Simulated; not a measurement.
Relaxations of different proposals for one formula. [NH3]+. Multiplicity 2 throughout.

Method: frozen-core MP2/cc-pVDZ, unrestricted.

```csv
,start,first stationary point,final structure,point group,ΔE (kcal/mol)
A,T-shaped,minimum,"same bonds, trigonal planar",D3h,0.0
B,"pyramidal, angles summing to 284°",minimum,"same bonds, trigonal planar",D3h,0.0
C,trigonal planar,minimum,"same bonds, trigonal planar",D3h,0.0
```

ΔE is the electronic energy of the final structure above the lowest one found. Bonds are judged by distance (1.2 times the sum of covalent radii, 1.32 for bridging hydrogen, 1.5 where pieces are held stiffly; atoms across a flat four-ring of two O, N, S or halogen bridges, and doubly bridged s-block atoms, are not joined). An optimiser finds the nearest stationary point, so a lower structure may exist.
